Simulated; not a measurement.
Reactions of BrH3O2Sn (`[OH][SnH]([OH])[Br]`).

Program: an electronic-structure code. Geometries: PBE0-D4/def2-TZVP. ΔE: electronic, gas phase. CCSD(T)/CBS adds triple-zeta CCSD(T) − MP2 to the extrapolated MP2 energy (def2 sets, frozen cores). This one scheme is used for every species. Functionals use def2-TZVPP. def2 core potentials past Kr. For Br, In, Sn, W outer-core shells are correlated without core-valence functions, which leaves a few kJ/mol of doubt a bond. Scalar relativity is left out up to krypton. One conformer a species, not always the lowest.

```tsv
reaction	CCSD/CBS(def2) (eV)	PBE-D4 (eV)
`[OH][SnH]([OH])[Br]` + `[CH3][W](=[O])(=[O])[F]` → `[CH3][SnH]([OH])[Br]` + `[O]=[W](=[O])([OH])[F]`	-0.70	-0.75
`[OH][SnH]([OH])[Br]` + `N=C(O)Br` → `[OH][SnH]([Br])[Br]` + `N=C(O)O`	-1.32	-1.24
`[OH][SnH]([OH])[Br]` + `C[O][In]([NH2])[SH]` → `C[O][SnH]([OH])[Br]` + `[NH2][In]([OH])[SH]`	-0.03	0.00
`[OH][SnH]([OH])[Br]` + `[CH3][Al]([SH])[Br]` → `[OH][SnH]([Br])[Br]` + `[CH3][Al]([OH])[SH]`	-0.51	-0.48
`[OH][SnH]([OH])[Br]` + `CBN` → `[OH][SnH2][OH]` + `CB(N)Br`	0.31	0.27
`[OH][SnH]([OH])[Br]` + `C[CH2][In]([OH])[Cl]` → `[OH][SnH]([Cl])[Br]` + `C[CH2][In]([OH])[OH]`	0.29	0.26
`[OH][SnH]([OH])[Br]` + `BBCl` → `[BH2][SnH]([OH])[OH]` + `ClBBr`	0.37	0.35
`[OH][SnH]([OH])[Br]` + `C#CO` → `[OH][SnH2][Br]` + `OC#CO`	1.57	1.32
```

Give the CCSD(T)/CBS values in the same order. (An estimate is asked.)

The calculation gave: -0.70, -1.27, -0.03, -0.49, 0.30, 0.28, 0.34, 1.60 eV.

Largest T1 diagnostic: 0.023, for `[CH3][W](=[O])(=[O])[F]`.

Wall times of runs on species here (4 to 12 atoms): PBE-D4/def2-TZVPP single point (24 runs), 0.5 to 7.5 s each on 2 to 4 threads; PBE0-D4/def2-TZVP vibrational analysis (22 runs), 10 s to 6.7 min each on 2 to 4 threads, plus one NVIDIA H100 GPU for one of the runs. They ran on various AMD EPYC, Arm Neoverse and Intel Xeon processors (where recorded). Some hosts and some GPUs were shared, and the program was a development build.
